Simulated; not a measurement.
C2H6BFSi, SMILES `B[Si@@H]1C[C@H]1F`, relaxed with RKS PBE-D4/def2-SVP from a rough embedded geometry. The force threshold is 0.03 eV/Å; the program also tests the step.

Total charge 0; spin multiplicity 1.

Start:

```xyz
11

B    -0.385   -0.213   -1.931
Si   -0.808    0.308   -0.183
C     0.656    0.787    0.872
C     0.376   -0.600    1.063
F    -0.290   -0.946    2.225
H    -0.886    0.307   -2.920
H     0.421   -1.084   -2.167
H    -2.133    0.255    0.372
H     1.605    1.050    0.313
H     0.398    1.456    1.773
H     1.046   -1.319    0.583
```

| step | energy (eV) | largest force (eV/Å) | largest move (Å) |
| --- | --- | --- | --- |
| 1 | -13422.2886 | 2.645 | 0.000 |
| 2 | -13422.7820 | 1.092 | 0.196 |
| 3 | -13422.9359 | 0.400 | 0.195 |
| 4 | -13422.9689 | 0.282 | 0.200 |
| 5 | -13422.9734 | 0.383 | 0.147 |
| 6 | -13422.9847 | 0.238 | 0.117 |
| 7 | -13422.9894 | 0.107 | 0.081 |
| 8 | -13422.9936 | 0.073 | 0.060 |
| 9 | -13422.9952 | 0.076 | 0.063 |
| 10 | -13422.9964 | 0.022 | 0.015 |

End:

```xyz
11

B    -0.407   -0.211   -2.082
Si   -0.774    0.297   -0.247
C     0.691    0.757    0.939
C     0.331   -0.666    1.094
F    -0.289   -1.043    2.250
H    -1.262   -0.258   -2.944
H     0.737   -0.531   -2.354
H    -2.074    0.675    0.390
H     1.662    1.010    0.482
H     0.375    1.417    1.764
H     1.009   -1.448    0.709
```

It took 13 s on 4 threads of an Arm Neoverse V1 on a shared host, with 0.15 GiB of host memory at the peak.
